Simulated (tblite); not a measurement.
Species: C7H12GaN.
Geometry (GFN2-xTB, Å), atoms numbered from 1 in this order:
```xyz
21
C7H12GaN angstrom
C     -2.763    1.458    0.296
Ga    -1.432    0.057    0.888
N     -2.031   -1.632   -0.425
C      0.528    0.132    0.410
C      1.082    1.109   -0.417
C      2.430    1.110   -0.730
C      3.260    0.129   -0.212
C      2.737   -0.848    0.619
C      1.387   -0.841    0.923
H     -3.798    1.133    0.447
H     -2.647    2.400    0.839
H     -2.647    1.693   -0.768
H     -1.700   -0.805    2.180
H     -2.971   -1.944   -0.192
H     -2.003   -1.408   -1.417
H     -1.391   -2.405   -0.256
H      0.437    1.886   -0.818
H      2.840    1.876   -1.374
H      4.314    0.130   -0.452
H      3.385   -1.611    1.029
H      0.975   -1.601    1.584
```

Level: GFN2-xTB in tblite, geometry and Hessian alike; calculated harmonic values, unscaled, isolated species. The method is semi-empirical: single wavenumbers can be off by several per cent or more. Modes of hydrogen on gallium can be 10 to 20 % off. One conformer, not necessarily the lowest.

Harmonic wavenumbers (cm⁻¹): 28.9, 49.6, 66.6, 92.4, 102.9, 105.6, 149.8, 165.3, 249.7, 262.1, 337.6, 354.1, 369.3, 409.7, 512.3, 531.2, 566.6, 587.3, 618.6, 630.4, 662.0, 669.3, 718.8, 876.7, 890.5, 922.0, 932.4, 964.1, 1075.8, 1094.1, 1109.4, 1182.5, 1192.7, 1202.3, 1274.6, 1302.9, 1306.5, 1412.8, 1451.7, 1461.0, 1472.1, 1491.7, 1493.6, 1569.3, 1578.9, 1595.6, 2912.4, 2923.7, 2940.8, 2969.7, 2992.8, 3051.0, 3056.1, 3073.0, 3363.0, 3382.8, 3386.6.

A = 2414, B = 656.6, C = 588.3 MHz; mass 179.023 u (most abundant isotopes); point group C1, symmetry number 1.

Question: Zero-point energy?

Answer: Half the sum of the wavenumbers: 35573 cm⁻¹ = 101.71 kcal/mol.

Question: Give the ideal-gas entropy at 298.15 K and 1 bar in the rigid-rotor, harmonic-oscillator model (classical rotation).

Answer: Translation 41.48, rotation 30.22, vibration 43.44: S = 115.1 cal/(mol K).

Question: And Cp and H(298.15 K) − H(0)?

Answer: Cp = 47.30 cal/(mol K), of which vibrations give 39.35 (their classical limit is 57 R = 113.3); H(298.15 K) − H(0) = 8.76 kcal/mol without the zero-point energy, 6.39 from vibrations.

Question: Which modes carry the vibrational entropy at 298.15 K?

Answer: 28.9 cm⁻¹: 5.90; 49.6 cm⁻¹: 4.83; 66.6 cm⁻¹: 4.25; 92.4 cm⁻¹: 3.61; 102.9 cm⁻¹: 3.40; 105.6 cm⁻¹: 3.35 cal/(mol K); the other 51 give 18.09 together.

Question: Blend soft modes into free rotors: weight 1/[1 + (100 cm⁻¹/ν̃)⁴] for the oscillator and the rest for a rotor with moment μB/(μ + B), μ = h/(8π²ν), B = 10⁻⁴⁴ kg m². What vibrational entropy results?

Answer: 38.66 cal/(mol K) in place of 43.44, which changes −T·S at 298.15 K by +1.42 kcal/mol.

Question: How do the functions run with temperature in this model?

Answer: 
```tsv
T (K)	S (cal/(mol K))	Cp (cal/(mol K))	H − H(0) (kcal/mol)	G − H(0) (kcal/mol)	ln q(vib)
50	64.0	17.2	0.60	-2.60	1.20
100	78.2	24.2	1.64	-6.17	3.34
373.15	126.6	55.2	12.61	-34.64	13.73
500	144.4	66.5	20.36	-51.85	18.03
750	174.6	82.2	39.10	-91.84	25.85
1000	199.7	92.4	61.01	-138.72	32.88
```

q(vib) and H(0) count from the zero-point level.

Question: What must be added to the electronic energy to get the Gibbs energy at 298.15 K and 1 bar?

Answer: ZPE + [H(298.15 K) − H(0)] − T·S = 101.71 + 8.76 − 34.33 = 76.14 kcal/mol.

Hindered rotation and anharmonicity are outside this model. Other conformers, if any are populated, would add a mixing term that is left out. The structure is chiral; the term R ln 2 for an equal mix with its mirror image is left out.

The GFN2-xTB harmonic vibrations run behind this (21 atoms in its input) took 0.79 s (wall time) on one thread of Arm Neoverse V2. The host was shared with other jobs.
